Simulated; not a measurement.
Reactions of Cl$_{2}$H$_{2}$O$_{2}$Sn, SMILES `[OH][Sn]([OH])([Cl])[Cl]`.

Calculated with an electronic-structure code (gas phase, PBE0-D4/def2-TZVP geometries, no zero-point term in ΔE). CBS: MP2 limit from def2 TZ/QZ plus the TZ coupled-cluster correction, frozen cores. This one scheme is used for every species, atoms too. Functionals use def2-TZVPP. B3LYP here is the variant with VWN-RPA as its local correlation; programs differ in this. Open shells (•) are unrestricted, without spin–orbit coupling. Spin–orbit coupling would lower the free atoms: a little for Cl, O; strongly for Sn. Elements past krypton have def2 core potentials. For As, Br, In, Sn outer-core shells are correlated without core-valence functions, so the limit isn't a true one: a few kJ/mol of doubt a bond, and 10 to 20 or more in all where bonds break to atoms. Scalar relativity is left out up to krypton. One conformer a species, not always the lowest.

| reaction | B3LYP-D4 (kJ/mol) | ωB97X-V (kJ/mol) | ωB97M-V (kJ/mol) |
| --- | --- | --- | --- |
| `[OH][Sn]([OH])([Cl])[Cl]` + `C#[C][In]([F])[F]` → `[OH][Sn]([OH])([F])[Cl]` + `C#[C][In]([F])[Cl]` | -23 | -25 | -25 |
| `[OH][Sn]([OH])([Cl])[Cl]` → 2 Cl• + 2 H• + 2 O• + Sn• | 2196 | 2252 | 2241 |
| `[OH][Sn]([OH])([Cl])[Cl]` + H₂ → `[OH][SnH]([Cl])[Cl]` + H₂O | -3 | -4 | -6 |
| `[OH][Sn]([OH])([Cl])[Cl]` + HBr → `[OH][Sn]([Cl])([Cl])[Br]` + H₂O | -76 | -70 | -74 |
| `[OH][Sn]([OH])([Cl])[Cl]` + H₂ → `[OH][SnH]([OH])[Cl]` + HCl | 61 | 58 | 58 |
| `[OH][Sn]([OH])([Cl])[Cl]` + CH₃OH → `C[O][Sn]([OH])([Cl])[Cl]` + H₂O | -1 | 1 | 1 |
| `[OH][Sn]([OH])([Cl])[Cl]` → `[Cl][Sn][Cl]` + hydrogen peroxide | 303 | 340 | 332 |
| `[OH][Sn]([OH])([Cl])[Cl]` + H₂O → `[OH][Sn]([OH])([OH])[Cl]` + HCl | 62 | 59 | 61 |
| `[OH][Sn]([OH])([Cl])[Cl]` → Cl• + `[OH][Sn]([OH])[Cl]`• | 338 | 371 | 366 |
| `[OH][Sn]([OH])([Cl])[Cl]` + `CO[AsH][SiH3]` → `C[O][Sn]([OH])([Cl])[Cl]` + `O[AsH][SiH3]` | 5 | 4 | 5 |

Problem. Give the CCSD(T)/CBS values in the same order. (Best estimate.)

Solution. Computed: -25, 2278, -2, -78, 62, -5, 353, 62, 379, 4 kJ/mol.

Largest T1 diagnostic: 0.018, for `[OH][Sn]([OH])[Cl]`•.

Wall-clock times of runs on species here (2 to 11 atoms): PBE0-D4/def2-TZVPP single point (19 runs), 0.05 to 8 s each on 2 to 4 threads, plus one NVIDIA H100 GPU for one of the runs; PBE0-D4/def2-TZVP vibrational analysis (17 runs), 0.15 s to 13 min each on 2 to 4 threads. They ran on various AMD EPYC, Arm Neoverse and Intel Xeon processors (where recorded). Some hosts and some GPUs were shared, so the times are rough. The program was a development build.
